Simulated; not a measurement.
Reaction (redistribution): `C[N](C)[Mg][F]` + `[CH3][Hf]([OH])([F])[Br]` → `[F][Mg][Br]` + `C[N](C)[Hf]([CH3])([OH])[F]`

Computed with an electronic-structure code on PBE0-D4/def2-TZVP structures; ΔE is electronic, products minus reactants. CCSD(T)/CBS adds triple-zeta CCSD(T) − MP2 to the extrapolated MP2 energy (def2 sets, frozen cores). DFT in def2-TZVPP. B3LYP here is the variant with VWN-RPA as its local correlation; programs differ in this. Elements past krypton have def2 core potentials. For Br, Hf, Mg outer-core shells are correlated without core-valence functions, which leaves a few kJ/mol of doubt a bond. Scalar relativity is left out up to krypton. Each species was taken in one conformer, which may not be the lowest.

`C[N](C)[Mg][F]`:

```xyz
11

C    -0.025    1.326    0.038
N     0.056   -0.093   -0.193
C    -0.285   -0.823    1.000
Mg    0.549   -0.887   -1.833
F     1.006   -1.626   -3.357
H     0.660    1.659    0.836
H    -1.038    1.641    0.342
H     0.230    1.898   -0.861
H     0.388   -0.587    1.841
H    -0.230   -1.906    0.842
H    -1.309   -0.602    1.346
```

`[CH3][Hf]([OH])([F])[Br]`:

Z-matrix (Å, degrees):
```
C
Hf 1 2.201
H 1 1.096 2 111.1
H 1 1.096 2 110.6 3 119.6
H 1 1.096 2 111.8 3 -120.3
O 2 1.897 1 105.0 3 61.1
F 2 1.901 1 105.3 3 179.4
Br 2 2.519 1 107.2 3 -60.2
H 6 0.952 2 170.6 1 157.7
```

`[F][Mg][Br]`:

Z-matrix (Å, degrees):
```
Mg
F 1 1.745
Br 1 2.318 2 180.0
```

`C[N](C)[Hf]([CH3])([OH])[F]`:

Cartesian coordinates in Å:
```
C 2.077 -0.071 0.126
N 0.727 0.340 0.423
C 0.627 1.749 0.728
Hf -0.956 -0.779 0.438
C -1.975 -0.247 -1.474
O -0.492 -2.644 0.334
F -2.145 -0.183 1.830
H 2.116 -1.142 -0.089
H 2.478 0.463 -0.747
H 2.754 0.126 0.970
H 0.949 2.370 -0.119
H 1.242 2.021 1.597
H -0.406 2.030 0.964
H -2.943 -0.752 -1.572
H -2.162 0.831 -1.542
H -1.370 -0.527 -2.344
H -0.521 -3.585 0.477
```

```
   level  ΔE (eV)
PBE-QIDH    -0.68
   B3LYP    -0.63
```

Task: What does CCSD(T)/CBS give? (An estimate is asked.)

Result: Computed: -0.66 eV. The listed levels differ from it by -0.02, 0.03 eV.

Largest T1 diagnostic among the species: 0.015.

Leaving LDA and LC-ωPBE aside and taking each functional with its dispersion term where it has one, the values, not all of them listed here, spread over 0.06 eV, from BHLYP-D4 to B2PLYP. From BLYP to BHLYP (50 % exact exchange), in def2-TZVPP and without D4, ΔE moves by −0.06 eV. At CCSD(T), def2-SVP lies −0.09 eV from the extrapolated value and def2-TZVPP −0.02 eV.

CCSD(T)/CBS has its own doubt, a few kJ/mol and more with outer-core shells, so smaller differences from it don't rank the levels.

Wall times of runs on species here (3 to 17 atoms): PBE0-D4/def2-TZVPP single point (4 runs), 1.8 to 7 s each on 2 to 4 threads, plus one NVIDIA H100 GPU for 2 of the runs; LC-wPBE/def2-TZVPP single point (3 runs), 1.9 to 11 s each on 2 threads, plus one NVIDIA H100 GPU for 2 of the runs; CCSD(T)/def2-TZVPP single point (4 runs), 10 s to 1.9 min each on 2 to 4 threads, plus one NVIDIA H100 GPU for 2 of the runs; PBE0-D4/def2-TZVP vibrational analysis (3 runs), 51 s to 1.8 min each on 2 to 4 threads, plus one NVIDIA H100 GPU for one of the runs. They ran on AMD EPYC 7R13 or Intel Xeon Platinum 8488C (where recorded). Some hosts and some GPUs were shared, and the program was a development build.
